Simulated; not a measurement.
Isolated molecules relaxed with PBE0-D4/def2-TZVP; ΔE leaves out vibrations. CCSD(T)/CBS adds triple-zeta CCSD(T) − MP2 to the extrapolated MP2 energy (def2 sets, frozen cores). Functionals use def2-TZVPP. B3LYP here is the variant with VWN-RPA as its local correlation; programs differ in this. Each species was taken in one conformer, which may not be the lowest.

`[CH3][AlH][CH2][SiH2]F` + `CCCCCCC` → `CCCCCCCC` + `F[SiH2][CH2][AlH2]`  (formal exchange of groups at a C–Al bond)

(1) Is it downhill or uphill in electronic energy at CCSD(T)/CBS, and by how much? (Best estimate.)

(2) What do these levels give: PBE0, B3LYP, MP2/def2-TZVPP, SCS-MP2/def2-TZVPP, HF/def2-QZVPP, SCS-MP2/def2-QZVPP? (Estimate.)

Largest T1 diagnostic among the species: 0.011.

Results:

(1) Computed: Uphill: ΔE = +46.6 kJ/mol.

(2) The program gave: PBE0 50.7, B3LYP 52.5, MP2/def2-TZVPP 46.3, SCS-MP2/def2-TZVPP 43.6, HF/def2-QZVPP 42.8, SCS-MP2/def2-QZVPP 44.8 kJ/mol.

The D4 term adds −4.1 kJ/mol with B3LYP and −2.3 kJ/mol with PBE0; it sums over pairs of atoms, weighted by their polarisabilities, and B3LYP, whose exchange is more repulsive, gets the larger term.

Wall-clock times of runs on species here (10 to 26 atoms): PBE0-D4/def2-TZVPP single point (4 runs), 1.7 to 4.3 s each on 2 to 6 threads, plus one NVIDIA H100 GPU for 2 of the runs; PBE0-D4/def2-TZVP vibrational analysis, 2.9 min on 2 threads. The processor was Arm Neoverse V1 (where recorded). Some hosts and some GPUs were shared, and the program was a development build.
